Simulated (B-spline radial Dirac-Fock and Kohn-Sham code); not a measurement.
Kohn-Sham estimates against Dirac-Fock for the levels of No⁶⁺

System: nobelium as No⁶⁺, configuration 1s2 2s2 2p6 3s2 3p6 3d10 4s2 4p6 4d10 4f14 5s2 5p6 5d10 5f10 6s2 6p6.

The density-functional columns are spherical, spin-unpolarised Dirac-Kohn-Sham results without Breit or QED terms: −ε is minus the orbital energy of the initial state and ΔSCF the difference of two total energies. The reference in the last column comes from Dirac-Fock ΔSCF + Breit + QED. All numbers are from a B-spline atomic structure program, in eV; a selection of levels is shown. The Kohn-Sham columns are given as differences from the reference. For the 1s level of heavy atoms much of the gap between ΔSCF and the reference is the Breit and QED part, -1065.6 eV here; for other levels the error of the functional can be larger.

```tsv
level	PBE −ε − DF	PBE ΔSCF − DF	LDA −ε − DF	LDA ΔSCF − DF	Dirac-Fock
K	+257.5	+1186.8	+151.6	+1076.7	149301.2
L1	-166.1	+16.3	-184.7	-1.9	29333.9
L2	-77.2	+166.5	-87.1	+156.7	28358.7
L3	-157.6	+16.8	-160.7	+14.0	21953.4
M1	-126.6	-70.3	-131.5	-75.1	7788.6
M2	-98.6	-36.8	-100.9	-39.0	7343.1
M3	-106.1	-55.5	-106.6	-55.9	5816.4
M4	-80.6	-19.2	-80.3	-18.9	5134.8
M5	-85.1	-27.2	-84.7	-26.8	4849.3
N1	-78.7	-53.1	-80.8	-55.2	2207.2
N2	-67.1	-41.2	-68.1	-42.1	1999.1
N3	-65.8	-42.9	-66.5	-43.6	1577.4
N4	-50.3	-27.0	-50.4	-27.0	1252.5
N5	-50.1	-27.5	-50.1	-27.4	1178.5
N6	-28.4	-4.3	-27.8	-3.7	749.0
N7	-29.0	-5.2	-28.4	-4.6	728.9
O1	-34.5	-20.5	-34.2	-20.1	596.2
O2	-28.4	-14.6	-27.8	-13.9	507.5
O3	-29.8	-17.1	-29.9	-17.2	397.5
O4	-18.9	-6.8	-18.7	-6.6	265.3
O5	-18.9	-7.0	-18.8	-7.0	248.6
O6,7	-7.9	+2.3	-7.6	+2.6	99.51
P1	-12.3	-3.3	-11.9	-2.9	157.6
P2	-7.5	+0.9	-7.0	+1.5	125.8
P3	-6.5	+1.1	-6.1	+1.5	103.3
```

Values without a named source are computed, but for edge energies of neutral atoms, which are taken from tables.

Cost: one of the runs behind this took 17 s on one thread of Intel Xeon Platinum 8375C (Ice Lake). The host was shared, so the time is rough.
